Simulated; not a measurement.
Q: Successive ionisation energies (eV) of one element, from differences of total energies of ions in their ground configurations, starting at charge 44: 2388.7, 2457.7, 2527.2, 2597.4, 2668.1, 2739.4, 2865.6, 2939.5, 3014.0, 3089.0, 3375.8, 3448.2, 3520.8, 3593.6, 3951.1, 4030.2, 4242.4, 4317.8, 6966.1, 7132.5, 7300.4, 7469.7. All-electron calculation, Dirac Kohn-Sham, relativistic LDA (MacDonald-Vosko exchange, VWN5 correlation), spin-unpolarised, spherical densities, finite nucleus; open shells fill j = l - 1/2 first; Fermi nuclear charge, rms radius 5.7848 fm. Program: a radial shooting solver on a logarithmic mesh with Libxc functionals. Which element is it?

A: Thorium (Z = 90). The first species listed is Th44+ in [Kr] 4d10, the last Th65+ in [Ar] 3d7.

Run times: 23 timed runs behind this needed 0.07 to 0.1 s of wall time each (median 0.09 s), on one thread (processor not recorded).
